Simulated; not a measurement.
All-electron atom: the osmium ion Os+ in [Xe] 4f14 5d6 6s1.

All-electron calculation, Dirac Kohn-Sham, PBEsol, spin-unpolarised, spherical densities, finite nucleus; open shells fill j = l - 1/2 first; Fermi nuclear charge, rms radius 5.4126 fm. Program: a radial shooting solver on a logarithmic mesh with Libxc functionals.

Energy parts (eV):
total: -470032.09
kinetic: 533215.22
electron-nucleus: -1177062.92
Hartree: 182947.96
exchange-correlation: -9132.34

Orbitals (lengths in bohr, moments of r in powers of bohr; r(90%) holds 90 % of the orbital's charge):
orbital  occ.  eigenvalue (eV)      <r^2>  r(90%)   <1/r>       <r^4>  small-component weight
1s1/2       2        -73716.35  0.0004338  0.0324   90.38   5.132e-07                8.25e-02
2s1/2       2        -12836.52   0.006589   0.116   22.08  0.00007594                1.88e-02
2p1/2       2        -12294.35   0.004686   0.102   22.05  0.00004547                1.89e-02
2p3/2       4        -10764.07   0.005881   0.113   18.31  0.00006783                1.69e-02
3s1/2       2        -2992.672    0.04293   0.285   8.107    0.002788                6.22e-03
3p1/2       2        -2749.303    0.03928   0.276   8.025    0.002447                6.17e-03
3p3/2       4        -2415.639    0.04580   0.297   7.053    0.003289                5.61e-03
3d3/2       4        -2006.454    0.03534   0.270   6.950    0.002211                5.50e-03
3d5/2       6        -1934.149    0.03712   0.276   6.724    0.002419                5.34e-03
4s1/2       2        -637.1733     0.2108   0.620   3.418     0.06445                2.07e-03
4p1/2       2        -534.9479     0.2164   0.634   3.309     0.06973                1.98e-03
4p3/2       4        -456.4800     0.2507   0.682   2.970     0.09357                1.77e-03
4d3/2       4        -288.3982     0.2698   0.723   2.760      0.1168                1.57e-03
4d5/2       6        -273.8620     0.2825   0.739   2.680      0.1280                1.51e-03
5s1/2       2         -99.0346      1.140    1.45   1.349       1.907                4.87e-04
5p1/2       2         -67.4995      1.372    1.60   1.220       2.868                4.08e-04
4f5/2       6         -61.0812     0.3769   0.903   2.257      0.3141                1.12e-03
4f7/2       8         -58.2753     0.3886   0.917   2.225      0.3355                1.10e-03
5p3/2       4         -55.2581      1.638    1.75   1.098       4.122                3.46e-04
5d3/2       4         -14.6460      3.524    2.70  0.7628       23.41                1.72e-04
5d5/2       2         -13.5621      3.814    2.81  0.7328       27.62                1.59e-04
6s1/2       1         -13.1049      8.698    4.05  0.4576       116.1                6.56e-05
6p1/2       0          -7.7216      13.77    5.17  0.3619       302.4                4.05e-05
6p3/2       0          -6.7672      16.50    5.65  0.3284       430.6                3.40e-05

The highest occupied level is 6s1/2 at -13.105 eV. Summed over all electrons, <r^2> = 52.76 bohr^2, which gives a Langevin (diamagnetic) susceptibility term of -41.8 x 10^-6 cm^3/mol.

The calculation behind this needed 0.17 s of wall time on one thread (processor not recorded).
